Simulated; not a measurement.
## Nudged elastic band run: C$_{2}$H$_{9}$BS

The input (input.yaml):

```yaml
crystal:
  periodic: [false, false, false]
  atoms:
    - { symbol: B, position_ang: [-0.032215, -0.443192, -0.237705] }
    - { symbol: H, position_ang: [-0.088374, -0.843319, 0.890551] }
    - { symbol: C, position_ang: [1.393354, -0.247776, -0.892338] }
    - { symbol: H, position_ang: [1.732527, -1.232151, -1.227129] }
    - { symbol: H, position_ang: [1.396437, 0.400237, -1.763861] }
    - { symbol: H, position_ang: [2.142924, 0.102975, -0.188306] }
    - { symbol: C, position_ang: [-1.395277, -0.248732, -1.015099] }
    - { symbol: H, position_ang: [-1.881753, -1.219807, -1.12494] }
    - { symbol: H, position_ang: [-2.088946, 0.361452, -0.439492] }
    - { symbol: H, position_ang: [-1.294468, 0.186927, -2.004419] }
    - { symbol: S, position_ang: [-0.073766, 2.948551, 1.697449] }
    - { symbol: H, position_ang: [1.233048, 3.084671, 1.879885] }
    - { symbol: H, position_ang: [-0.253291, 2.215261, 2.787007] }
basis:
  gaussian: { orbitals: "6-31G*" }
hamiltonian:
  xc: hf
neb:
  order_check: false
  images: 5
  f_tol: 0.05
  max_iterations: 60
  final_atoms:
    - { symbol: B, position_ang: [-0.01247896, 0.90384278, -0.58099533] }
    - { symbol: H, position_ang: [-0.06086406, -1.19222133, 3.23266979] }
    - { symbol: C, position_ang: [1.37827369, 0.18130022, -0.80805806] }
    - { symbol: H, position_ang: [1.28388903, -0.8997222, -0.73735189] }
    - { symbol: H, position_ang: [1.71057667, 0.394488, -1.82587277] }
    - { symbol: H, position_ang: [2.17144167, 0.50113451, -0.13935698] }
    - { symbol: C, position_ang: [-1.36431036, 0.24729902, -1.08030593] }
    - { symbol: H, position_ang: [-1.57975847, -0.62516988, -0.46286767] }
    - { symbol: H, position_ang: [-2.23053182, 0.89932334, -1.04052538] }
    - { symbol: H, position_ang: [-1.26021181, -0.12165614, -2.09889537] }
    - { symbol: S, position_ang: [-0.13572814, 2.52624358, 0.23643167] }
    - { symbol: H, position_ang: [1.13880422, 2.74414163, 0.53712955] }
    - { symbol: H, position_ang: [-0.24890166, -0.49390653, 3.12960137] }
  initial_path:
    images:
      - { positions_ang: [[-0.032215, -0.443192, -0.237705], [-0.088374, -0.843319, 0.890551], [1.393354, -0.247776, -0.892338], [1.732527, -1.232151, -1.227129], [1.396437, 0.400237, -1.763861], [2.142924, 0.102975, -0.188306], [-1.395277, -0.248732, -1.015099], [-1.881753, -1.219807, -1.12494], [-2.088946, 0.361452, -0.439492], [-1.294468, 0.186927, -2.004419], [-0.073766, 2.948551, 1.697449], [1.233048, 3.084671, 1.879885], [-0.253291, 2.215261, 2.787007]] }
      - { positions_ang: [[-0.02182132, -0.29457634, -0.15598424], [-0.06665313, -0.55031366, 1.10934835], [1.39421611, -0.16895978, -0.8523538], [1.73169679, -1.17482684, -1.12319194], [1.35513144, 0.42524797, -1.7633519], [2.14723827, 0.24902084, -0.18596982], [-1.38850694, -0.17171869, -0.94745458], [-1.9000215, -1.12798612, -0.94032351], [-2.05438061, 0.52995734, -0.47114226], [-1.2488746, 0.12800667, -1.96971193], [-0.02148289, 2.66343886, 1.34984267], [1.02767599, 2.77683407, 1.90225388], [-0.16401761, 1.78097269, 2.40964209]] }
      - { positions_ang: [[-0.01142765, -0.14596068, -0.07426347], [-0.04493226, -0.25730832, 1.3281457], [1.39507822, -0.09014356, -0.8123696], [1.73086658, -1.11750269, -1.01925489], [1.31382588, 0.45025893, -1.7628428], [2.15155254, 0.39506668, -0.18363364], [-1.38173688, -0.09470539, -0.87981015], [-1.91829, -1.03616525, -0.75570702], [-2.01981522, 0.69846268, -0.50279252], [-1.2032812, 0.06908634, -1.93500486], [0.03080022, 2.37832671, 1.00223633], [0.82230397, 2.46899715, 1.92462275], [-0.07474422, 1.34668439, 2.03227717]] }
      - { positions_ang: [[-0.00103397, 0.00265498, 0.00745729], [-0.02321138, 0.03569702, 1.54694305], [1.39594034, -0.01132734, -0.7723854], [1.73003637, -1.06017853, -0.91531783], [1.27252032, 0.4752699, -1.7623337], [2.15586682, 0.54111252, -0.18129746], [-1.37496682, -0.01769208, -0.81216573], [-1.93655849, -0.94434437, -0.57109053], [-1.98524983, 0.86696802, -0.53444277], [-1.1576878, 0.01016601, -1.90029779], [0.08308333, 2.09321457, 0.65463], [0.61693196, 2.16116022, 1.94699163], [0.01452916, 0.91239608, 1.65491226]] }
      - { positions_ang: [[-0.00484897, 0.30305091, -0.18869358], [-0.03576227, -0.3736091, 2.10885196], [1.39005146, 0.05288184, -0.78427629], [1.58132059, -1.00669309, -0.85599585], [1.41853911, 0.4483426, -1.78351339], [2.16105843, 0.52778652, -0.1673173], [-1.37141466, 0.07063829, -0.9015458], [-1.81762515, -0.83795287, -0.53501625], [-2.0670105, 0.87775313, -0.70313698], [-1.19186247, -0.03377471, -1.96649698], [0.01014618, 2.23755757, 0.51523056], [0.79088938, 2.35548736, 1.4770376], [-0.07328111, 0.44362854, 2.1464753]] }
      - { positions_ang: [[-0.00866397, 0.60344685, -0.38484446], [-0.04831317, -0.78291521, 2.67076087], [1.38416257, 0.11709103, -0.79616718], [1.43260481, -0.95320764, -0.79667387], [1.56455789, 0.4214153, -1.80469308], [2.16625005, 0.51446051, -0.15333714], [-1.36786251, 0.15896865, -0.99092586], [-1.69869181, -0.73156138, -0.49894196], [-2.14877116, 0.88853824, -0.87183118], [-1.22603714, -0.07771542, -2.03269617], [-0.06279098, 2.38190058, 0.37583111], [0.9648468, 2.54981449, 1.00708358], [-0.16109139, -0.02513899, 2.63803833]] }
      - { positions_ang: [[-0.01247896, 0.90384278, -0.58099533], [-0.06086406, -1.19222133, 3.23266979], [1.37827369, 0.18130022, -0.80805806], [1.28388903, -0.8997222, -0.73735189], [1.71057667, 0.394488, -1.82587277], [2.17144167, 0.50113451, -0.13935698], [-1.36431036, 0.24729902, -1.08030593], [-1.57975847, -0.62516988, -0.46286767], [-2.23053182, 0.89932334, -1.04052538], [-1.26021181, -0.12165614, -2.09889537], [-0.13572814, 2.52624358, 0.23643167], [1.13880422, 2.74414163, 0.53712955], [-0.24890166, -0.49390653, 3.12960137]] }
```

Command:

```bash
$ dft run input.yaml --threads 1 --pin off --max-ram 2048MiB --backend cpu --events-out ev --progress --plain --runs-dir out
```

Output, in part (warnings, iteration lines, the closing report on the highest movable image, with atoms numbered from 0):

```
NEB end point (image 0): max|allowed force component| = 1.873e-2 eV/Å (the criterion of neb.relax_end_points is 1.000e-2)
NEB end point (image 6): max|allowed force component| = 2.540e-2 eV/Å (the criterion of neb.relax_end_points is 1.000e-2)
NEB iter   1: max|band force component| = 5.603e0 eV/Å  barrier→ = 4.7494 eV  barrier← = 5.2409 eV  Δτ_max = 0.2000 Å  (237 SCF iters)
NEB iter   2: max|band force component| = 2.355e0 eV/Å  barrier→ = 2.8947 eV  barrier← = 3.3862 eV  Δτ_max = 0.2000 Å  (151 SCF iters)
NEB iter   3: max|band force component| = 1.410e0 eV/Å  barrier→ = 2.0310 eV  barrier← = 2.5225 eV  Δτ_max = 0.2000 Å  (152 SCF iters)
NEB iter   4: max|band force component| = 1.299e0 eV/Å  barrier→ = 1.5922 eV  barrier← = 2.0837 eV  Δτ_max = 0.1991 Å  (152 SCF iters)
NEB iter   5: max|band force component| = 1.490e0 eV/Å  barrier→ = 1.0854 eV  barrier← = 1.5769 eV  Δτ_max = 0.1001 Å  (151 SCF iters)
NEB iter   6: max|band force component| = 9.061e-1 eV/Å  barrier→ = 0.9425 eV  barrier← = 1.4340 eV  Δτ_max = 0.1001 Å  (157 SCF iters)
NEB iter   7: max|band force component| = 5.479e-1 eV/Å  barrier→ = 0.8010 eV  barrier← = 1.2925 eV  Δτ_max = 0.0996 Å  (153 SCF iters)
NEB iter   8: max|band force component| = 1.453e0 eV/Å  barrier→ = 0.7548 eV  barrier← = 1.2463 eV  CI = image 3  Δτ_max = 0.1006 Å  (153 SCF iters)
NEB iter   9: max|band force component| = 1.451e0 eV/Å  barrier→ = 0.9881 eV  barrier← = 1.4796 eV  CI = image 3  Δτ_max = 0.2000 Å  (150 SCF iters)
NEB iter  10: max|band force component| = 2.068e0 eV/Å  barrier→ = 1.5977 eV  barrier← = 2.0892 eV  CI = image 3  Δτ_max = 0.0998 Å  (139 SCF iters)
NEB iter  11: max|band force component| = 1.414e0 eV/Å  barrier→ = 1.4738 eV  barrier← = 1.9653 eV  CI = image 3  Δτ_max = 0.2000 Å  (140 SCF iters)
NEB iter  12: max|band force component| = 8.424e-1 eV/Å  barrier→ = 1.7749 eV  barrier← = 2.2664 eV  CI = image 3  Δτ_max = 0.0875 Å  (150 SCF iters)
NEB iter  13: max|band force component| = 3.407e-1 eV/Å  barrier→ = 1.7303 eV  barrier← = 2.2218 eV  CI = image 3  Δτ_max = 0.1012 Å  (146 SCF iters)
NEB iter  14: max|band force component| = 1.377e-1 eV/Å  barrier→ = 1.7296 eV  barrier← = 2.2211 eV  CI = image 3  Δτ_max = 0.0363 Å  (141 SCF iters)
NEB iter  15: max|band force component| = 1.058e-1 eV/Å  barrier→ = 1.7283 eV  barrier← = 2.2198 eV  CI = image 3  Δτ_max = 0.0359 Å  (131 SCF iters)
NEB iter  16: max|band force component| = 3.238e-2 eV/Å  barrier→ = 1.7275 eV  barrier← = 2.2190 eV  CI = image 3  Δτ_max = 0.0000 Å  (298 SCF iters)
Total energy: -13689.97432200 eV, -503.0972769355 hartree
Atom 0 at    -0.035381     0.274474     0.053042 Å, force     0.002773     0.013352     0.026382 eV/Å
Atom 1 at    -0.124471    -0.276655     1.229659 Å, force     0.002613     0.012384    -0.027614 eV/Å
Atom 2 at     1.413036    -0.009950    -0.545413 Å, force     0.002165    -0.004814     0.000645 eV/Å
Atom 3 at     1.493883    -1.057760    -0.828066 Å, force     0.003797    -0.000672    -0.004811 eV/Å
Atom 4 at     1.582010     0.579904    -1.442877 Å, force    -0.002446    -0.000063     0.004184 eV/Å
Atom 5 at     2.226449     0.198791     0.144391 Å, force    -0.003441     0.002115    -0.003607 eV/Å
Atom 6 at    -1.400498     0.021226    -0.730268 Å, force     0.000694     0.001600    -0.002768 eV/Å
Atom 7 at    -1.494956    -1.033824    -0.978657 Å, force     0.000862     0.001392    -0.000401 eV/Å
Atom 8 at    -2.288760     0.301160    -0.170362 Å, force     0.000094     0.000532     0.000636 eV/Å
Atom 9 at    -1.413948     0.577391    -1.664021 Å, force     0.000426     0.001027     0.003478 eV/Å
Atom 10 at    -0.146925     2.277912     0.815372 Å, force    -0.001041    -0.031989    -0.017767 eV/Å
Atom 11 at     1.137141     2.461311     1.097054 Å, force    -0.000062    -0.004443    -0.001500 eV/Å
Atom 12 at    -0.157380     0.751117     1.381748 Å, force    -0.006434     0.009580     0.023144 eV/Å
Dipole moment:     0.192381    -0.165884     0.136541 e Å
```

The run converged. Neighbouring images differ by up to 1.9 eV, so the band resolves the path poorly. A vibrational analysis at the climbing image gives one clearly imaginary mode, 1514i cm⁻¹: a first-order saddle point. The orbitals stay closed-shell, which can raise the energy where a bond breaks towards radicals; this wasn't checked here.

Final band (atoms are numbered from 1 in the order of the input):

```csv
image,path coordinate (Å),energy (kJ/mol),B1–H2 (Å),S11–H13 (Å),B1–S11 (Å)
0,0.00,0.0,1.20,1.33,3.91
1,1.06,1.7,1.20,1.33,3.47
2,2.13,21.6,1.20,1.33,2.98
3,3.19,166.7,1.30,1.63,2.15
4,4.52,-20.2,2.45,2.68,1.84
5,5.85,-45.4,3.38,3.53,1.82
6,7.18,-47.4,4.35,4.18,1.82
```

Run time: 2.6 min on 1 thread of Arm Neoverse V1, on a shared host, peak memory 0.17 GiB.
